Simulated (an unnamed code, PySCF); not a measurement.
B(H)2(OH)(MeCN) (C2H6BNO), SMILES BO.CC#N (of its parts, which are bonded in the computed structure), neutral, multiplicity 1. Atoms are numbered in the order given.

```xyz
11

B      1.2218    -0.4346    -1.1909
H      1.4755    -1.6117    -0.9463
H      2.1270     0.3464    -0.9312
O      0.5230    -0.1297    -2.3802
H      0.0593    -0.9006    -2.7219
C     -1.3490     0.6234     2.1112
C     -0.4938     0.2295     1.0026
N      0.1869    -0.0742     0.1243
H     -1.5964    -0.2523     2.7298
H     -2.2804     1.0629     1.7236
H     -0.8348     1.3704     2.7346
```

The structure is a stationary point at B3LYP-D3(BJ)/def2-SVP. The structure was generated by enumeration; whether it is a known compound was not checked.

Two levels are set side by side: PBE-D3(BJ)/def2-SVP (unnamed code) and B3LYP-D3(BJ)/def2-SVP (unnamed code). Each level has its own optimised geometry; the coordinates shown are those of the second. Frequencies come from the Hessian of PySCF at each geometry. Differences are taken from unrounded values.

```tsv
quantity	B3LYP-D3(BJ)	PBE-D3(BJ)	PBE-D3(BJ) minus B3LYP-D3(BJ)
mean bond length (Å)	1.245	1.245	0.000
bond B1–O4 (Å)	1.413	1.430	0.018
bond B1–N8 (Å)	1.712	1.624	-0.088
bond C6–C7 (Å)	1.454	1.451	-0.004
bond C7–N8 (Å)	1.152	1.166	0.014
bond B1–H2 (Å)	1.229	1.243	0.014
bond B1–H3 (Å)	1.223	1.239	0.015
bond O4–H5 (Å)	0.962	0.971	0.008
bond C6–H9 (Å)	1.100	1.108	0.008
bond C6–H10 (Å)	1.100	1.108	0.008
bond C6–H11 (Å)	1.100	1.109	0.008
highest harmonic wavenumber (cm⁻¹)	3873	3767	-106
mean harmonic wavenumber (cm⁻¹)	1345	1309	-36
zero-point energy (kcal/mol)	51.90	50.51	-1.40
```
